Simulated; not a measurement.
Results of a calculation; reference values are marked as such.
Q: Ionisation of neutral radium, [Rn] 7s2, to [Rn] 7s1 as the strength of local exchange is varied. Level of theory: scalar-relativistic Kohn-Sham, Slater X-alpha exchange (alpha = 2/3 is LDA exchange), no correlation, spin-polarised, spherical densities, finite nucleus; Fermi nuclear charge, rms radius 5.7211 fm (a radial shooting solver on a logarithmic mesh with Libxc functionals).

alpha  E(Ra) (hartree)  exchange (hartree)  IE (eV)  -e of the level emptied (eV)  <r> of it (bohr)
0.561      -24874.9240           -347.5561    4.088                    2.224 (7s)             5.025
0.667      -24941.1525           -414.3233    4.506                    2.641 (7s)             4.836
0.696      -24959.3023           -432.6505    4.624                    2.760 (7s)             4.788
0.703      -24963.6852           -437.0782    4.653                    2.789 (7s)             4.776
0.766      -25003.1663           -476.9958    4.915                    3.057 (7s)             4.676
0.977      -25135.8489           -611.5829    5.844                    4.021 (7s)             4.377
0.984      -25140.2627           -616.0715    5.876                    4.055 (7s)             4.368
?          -25050.2486           -524.6770    5.236                    3.387 (7s)             4.564

Which alpha was used in the last row?

A: alpha = 0.841. NIST Atomic Spectra Database: 5.278 eV (measured). The Delta-SCF value meets it near alpha = 0.85.

Beside tabulated values, note that scalar-relativistic runs lack spin-orbit coupling.

Time and hardware: 16 timed runs behind this took 0.36 to 0.42 s of wall time each (median 0.38 s), on one thread (processor not recorded).
